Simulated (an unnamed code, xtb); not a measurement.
One start relaxed at several levels (xtb for GFN2-xTB, else the unnamed code in def2-TZVP; the unnamed code runs unrestricted): [SiCl2]+ (intended: bonds Si1–Cl2, Si1–Cl3), positions of Si1 and Cl3 exchanged.

```xyz
3

Si     1.0668    -1.2453     0.0740
Cl    -1.3357     0.6754    -0.6739
Cl     0.2688     0.5698     0.5998
```
Charge +1, spin multiplicity 2.

Bonds are judged by distance (1.2 times the sum of covalent radii, 1.32 for bridging hydrogen, 1.5 where pieces are held stiffly; atoms across a flat four-ring of two O, N, S or halogen bridges, and doubly bridged s-block atoms, are not joined).

The multiplicity alone is fixed; the levels may sit in different spatial states.

```
level                      first stationary point  lowering from it (kcal/mol)                                                        final structure  point group  Cl–Si bonds (Å)  lowest mode (cm⁻¹)  rough cost (core-s, shared machine)
--------  ---------------------------------------  ---------------------------  ---------------------------------------------------------------------  -----------  ---------------  ------------------  -----------------------------------
GFN2-xTB  very flat minimum (lowest mode 16 cm⁻¹)                          0.0  complex of ClSi + Cl (closest contact Cl···Cl 3.0 Å, total charge +1)          C∞v            1.924                  16                                    -
PBE                                       minimum                          0.0                                                             same bonds          C2v            1.985                 173                                   60
PBE0                                      minimum                          0.0                                                             same bonds          C2v                ?                   ?                                  100
```

**Question.** Estimate the withheld PBE0 entries.

**Answer.** 
- PBE0, Cl–Si bonds (Å): 1.963
- PBE0, lowest mode (cm⁻¹): 184

GFN2-xTB: Another start of this set ends 50.4 kcal/mol lower at this level (the intended structure, bonds Si1–Cl2, Si1–Cl3; C2v).
GFN2-xTB: Which piece holds the charge and spin is not read from the run.
GFN2-xTB: Distances between the pieces and their soft modes are only loosely converged.
GFN2-xTB: This xTB method has no spin polarisation; the multiplicity only sets the occupations.
PBE, PBE0: At the end point <S²> = 0.75.
